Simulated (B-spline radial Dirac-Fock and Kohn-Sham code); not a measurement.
Calculated with an atomic code on a B-spline grid, using multi-electron Dirac-Fock with separately optimised hole states, Breit and Lamb-shift corrections added in first order. Correlation energy is missing from these numbers.

Q: Identify the element and charge state from the binding energies below (tabulated ground configuration; the least bound level is included).

```
level  binding energy (eV)
    K               4392.6
   L1                741.4
 L2,3                661.4
```

A: Ca¹¹⁺: Z = 20 with 9 electrons, [He] 2s2 2p5. The hydrogen-like estimate √(E/Ry) = 18.0 for the K level lies 2.0 below Z; the outermost level, at 661.4 eV, points to the charge.

Q: An atom or ion in its tabulated ground configuration has these computed binding energies (the last is its least bound level). Which is it?

```
level  binding energy (eV)
   1s              95138.5
2p1/2              18283.9
2p3/2              15855.2
3p3/2               5278.1
3d3/2               4789.2
4p3/2               2424.2
   4d               2193.4
```

A: Po⁴³⁺: Z = 84 with 41 electrons, [Kr] 4d5. The hydrogen-like estimate √(E/Ry) = 83.6 for the K level lies 0.4 below Z (screening lowers it, relativity raises it); the outermost level, at 2193.4 eV, points to the charge.

Q: Identify the element and charge state from the binding energies below (tabulated ground configuration; the least bound level is included).

```
level  binding energy (eV)
   L3              24596.4
   M1              10599.7
   M2              10172.1
   M5               7766.2
   N1               4829.9
   N2               4629.6
 N4,5               3798.2
```

A: Md⁵⁸⁺: Z = 101 with 43 electrons, [Kr] 4d7.

Q: An atom or ion in its tabulated ground configuration has these computed binding energies (the last is its least bound level). Which is it?

```
level  binding energy (eV)
   2s              10992.9
2p1/2              10533.6
2p3/2               9736.4
   3s               3824.8
3p1/2               3629.7
3p3/2               3449.1
   3d               3119.5
```

A: Dy⁴⁰⁺: Z = 66 with 26 electrons, [Ar] 3d8.

Q: Identify the element and charge state from the binding energies below (tabulated ground configuration; the least bound level is included).

```csv
level,binding energy (eV)
1s,11657.8
2s,1967.7
2p1/2,1800.4
3s,632.0
3p,569.8
```

A: Ge¹⁵⁺: Z = 32 with 17 electrons, [Ne] 3s2 3p5. The hydrogen-like estimate √(E/Ry) = 29.3 for the K level lies 2.7 below Z; the outermost level, at 569.8 eV, points to the charge.
